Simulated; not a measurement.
The numbers below are computed, except where a source is named.
Q: All-electron atom: the plutonium ion Pu58+ in [Kr] (the NIST ground configuration). Code: a radial shooting solver on a logarithmic mesh with Libxc functionals. Model: scalar-relativistic Kohn-Sham, PBEsol, spin-polarised, spherical densities, finite nucleus; Fermi nuclear charge, rms radius 5.8948 fm. Some entries of the table are withheld. Estimate them.

orbital  occ.  eigenvalue (hartree)  <r^2> (bohr^2)  <r> (bohr)
1s          2                   (1)       0.0002465     0.01323
2s          2             -968.5303        0.003663         (2)
2p          6             -820.7066        0.003307         (3)
3s          2             -332.4239         0.02286      0.1413
3p          6                   (4)         0.02443      0.1452
3d         10             -257.7480             (5)      0.1315
4s          2             -158.4580             (6)      0.2820
4p          6             -143.1726         0.09883      0.2954

A: 
(1) 1s eigenvalue (hartree): -4611.132
(2) 2s <r> (bohr): 0.05545
(3) 2p <r> (bohr): 0.05193
(4) 3p eigenvalue (hartree): -291.1710
(5) 3d <r^2> (bohr^2): 0.02011
(6) 4s <r^2> (bohr^2): 0.08948

The run behind this took 0.16 s (wall time) on one thread (processor not recorded).
